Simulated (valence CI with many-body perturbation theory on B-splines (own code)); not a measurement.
# Energy levels of Pa⁸⁴⁺

Computed by relativistic CI+MBPT: five valence electrons over a frozen Dirac-Fock core [He], a basis of 9 s, 9 p, 8 d, 6 f, 3 g, 1 h functions for each j, with the one-electron correlation potential Σ1 (screened to all orders), the two-electron term Σ2, the three-electron term Σ3, Breit, model QED; selected single and double excitations, second order for the rest (own B-spline code, finite nucleus).

The last digits are not significant, and no measured levels were compared; by estimate large intervals hold to a few tenths of a per cent, small ones and those within an open d or f shell to about a per cent. Among the levels kept, up to 1300 cm⁻¹ of a level comes from second order outside the variational space, and about a tenth of that is noise between levels of different J, which matters for small intervals.

Levels 46 to 78 of 78, with energies above the lowest level, (2s^2 2p1/2^2 2p3/2) J=3/2. "Leading %" is the weight of the configuration and term that name the level; weights of strongly mixed levels are sums over their largest components and can fall short. In the jj column 3d3/2^4 stands for four electrons in 3d with j = 3/2. Lifetimes count E1, E2, E3, M1 and M2 decay at the calculated energies, and are blank where another channel may lead or the interval is too uncertain; long ones can be off by a factor of two.

```csv
No.,Configuration,Term,J,E (Ry),Leading %,Lifetime,g,Leading jj
46,2s²2p²3d,⁴D,1/2,1351.0,78,1.32 fs,0.273,2s^2 2p1/2 2p3/2 3d3/2 (100 %)
47,2s²2p²3d,²G,7/2,1351.5,57,6.81 fs,0.973,2s^2 2p1/2 2p3/2 3d3/2 (100 %)
48,2s²2p²3d,²D,5/2,1352.8,38,208 as,1.097,2s^2 2p1/2 2p3/2 3d3/2 (100 %)
49,2s²2p²3d,²D,3/2,1353.3,48,206 as,1.079,2s^2 2p1/2 2p3/2 3d3/2 (100 %)
50,2s²2p²3d,²P,1/2,1354.3,40,197 as,1.509,2s^2 2p1/2 2p3/2 3d3/2 (100 %)
51,2s²2p²3d,⁴D,7/2,1368.7,45,23.5 fs,1.291,2s^2 2p1/2 2p3/2 3d5/2 (94 %)
52,2s²2p²3d,²G,9/2,1370.2,66,1.16 ps,1.147,2s^2 2p1/2 2p3/2 3d5/2 (100 %)
53,2s²2p²3d,²P,3/2,1370.4,43,397 as,1.313,2s^2 2p1/2 2p3/2 3d5/2 (97 %)
54,2s²2p²3d,²F,5/2,1370.7,44,315 as,1.107,2s^2 2p1/2 2p3/2 3d5/2 (100 %)
55,2s²2p²3d,²D,5/2,1371.9,52,202 as,1.260,2s^2 2p1/2 2p3/2 3d5/2 (95 %)
56,2s²2p²3d,²F,7/2,1372.4,51,240 as,1.184,2s^2 2p1/2 2p3/2 3d5/2 (73 %)
57,2s2p³3p,⁴D,7/2,1373.2,33,667 as,1.314,2s 2p1/2^2 2p3/2 3p3/2 (67 %)
58,2s²2p²3d,²D,3/2,1373.3,35,342 as,1.084,2s^2 2p1/2 2p3/2 3d5/2 (72 %)
59,2s²2p²3d,²P,1/2,1373.9,55,258 as,1.255,2s^2 2p1/2 2p3/2 3d5/2 (99 %)
60,2s2p³3p,²P,3/2,1374.1,18,627 as,1.314,2s 2p1/2^2 2p3/2 3p3/2 (69 %)
61,2s2p³3p,⁴P,5/2,1375.7,36,1.29 fs,1.372,2s 2p1/2^2 2p3/2 3p3/2 (96 %)
62,2s2p³3p,²P,1/2,1376.1,41,960 as,1.339,2s 2p1/2^2 2p3/2 3p3/2 (100 %)
63,2s2p³3p,²D,5/2,1382.2,34,1.63 fs,1.247,2s 2p1/2^2 2p3/2 3p3/2 (99 %)
64,2s2p³3d,⁴D°,5/2,1382.4,30,2.45 fs,1.205,2s 2p1/2^2 2p3/2 3d3/2 (100 %)
65,2s2p³3d,⁴D°,3/2,1383.0,30,1.21 fs,1.298,2s 2p1/2^2 2p3/2 3d3/2 (100 %)
66,2s2p³3d,²F°,7/2,1383.2,28,6.48 fs,1.175,2s 2p1/2^2 2p3/2 3d3/2 (99 %)
67,2s2p³3d,⁴P°,1/2,1383.6,47,2.57 fs,2.119,2s 2p1/2^2 2p3/2 3d3/2 (100 %)
68,2s2p³3p,²P,3/2,1384.0,39,1.87 fs,1.215,2s 2p1/2^2 2p3/2 3p3/2 (99 %)
69,2s2p³3p,⁴P,1/2,1384.4,36,5.31 fs,1.715,2s 2p1/2^2 2p3/2 3p3/2 (98 %)
70,2s2p³3d,²D°,3/2,1391.3,40,1.61 fs,0.887,2s 2p1/2^2 2p3/2 3d3/2 (99 %)
71,2s2p³3d,²F°,5/2,1391.5,38,3.11 fs,0.910,2s 2p1/2^2 2p3/2 3d3/2 (100 %)
72,2s2p³3d,⁴D°,1/2,1392.4,44,1.25 fs,0.597,2s 2p1/2^2 2p3/2 3d3/2 (99 %)
73,2s²2p²4s,⁴P,1/2,1398.8,45,2.37 fs,1.985,2s^2 2p1/2^2 4s (99 %)
74,2s2p³3d,⁴F°,9/2,1400.8,52,1.25 ps,1.301,2s 2p1/2^2 2p3/2 3d5/2 (100 %)
75,2s2p³3d,⁴D°,5/2,1403.1,29,324 as,1.301,2s 2p1/2^2 2p3/2 3d5/2 (100 %)
76,2s²2p²4p,²P°,1/2,1403.2,47,3.70 fs,0.647,2s^2 2p1/2^2 4p1/2 (99 %)
77,2s2p³3d,⁴D°,7/2,1403.5,41,211 as,1.275,2s 2p1/2^2 2p3/2 3d5/2 (99 %)
78,2s2p³3d,²D°,3/2,1404.5,32,324 as,1.169,2s 2p1/2^2 2p3/2 3d5/2 (99 %)
```

Cost: the run behind this needed 2.8 min of wall time on one thread of Arm Neoverse V1. The host was shared with other jobs, which can slow a run.
